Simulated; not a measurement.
Reaction (formal exchange of groups at the Si–C bond): `[AlH2][CH2][SiH2][GeH3]` + SiH₄ → `[SiH3][SiH2][GeH3]` + `[CH3][AlH2]`

Calculated with an electronic-structure code (gas phase, PBE0-D4/def2-TZVP geometries, no zero-point term in ΔE). CCSD(T)/CBS is the MP2 limit (def2-TZVPP, def2-QZVPP) plus CCSD(T) − MP2 in def2-TZVPP, frozen cores. This one scheme is used for every species. DFT in def2-TZVPP. B3LYP here is the variant with VWN-RPA as its local correlation; programs differ in this. For Ge outer-core shells are correlated without core-valence functions, which leaves a few kJ/mol of doubt a bond. Scalar relativity is left out up to krypton. One conformer a species, not always the lowest.

Is it downhill or uphill in electronic energy at CCSD(T)/CBS, and by how much? (An estimate is asked.)

Computed: Uphill: ΔE = +12.4 kJ/mol.

What do these levels give: B97M-V, PBE0-D4, r2SCANh-D4, PBE, B3LYP, HF/CBS(def2)? (An estimate is asked.)

The program gave: B97M-V 4.0, PBE0-D4 6.7, r2SCANh-D4 10.0, PBE -0.1, B3LYP -2.2, HF/CBS(def2) -3.3 kJ/mol.

Largest T1 diagnostic among the species: 0.013.

In def2-TZVPP, CCSD(T) changes the Hartree–Fock value by +15.5 kJ/mol (the triples alone add +2.8 kJ/mol) and MP2 changes it by +21.3 kJ/mol. At CCSD(T), def2-SVP lies −7.2 kJ/mol from the extrapolated value and def2-TZVPP −0.7 kJ/mol.

Wall times of runs on species here (5 to 13 atoms): PBE0-D4/def2-TZVPP single point (4 runs), 0.45 to 4.2 s each on 2 to 4 threads; CCSD(T)/def2-QZVPP single point (2 runs), 12 s to 6.2 min each on 2 threads. The processor was Arm Neoverse V2 (where recorded). Some hosts were shared, so the times are rough. The program was a development build.
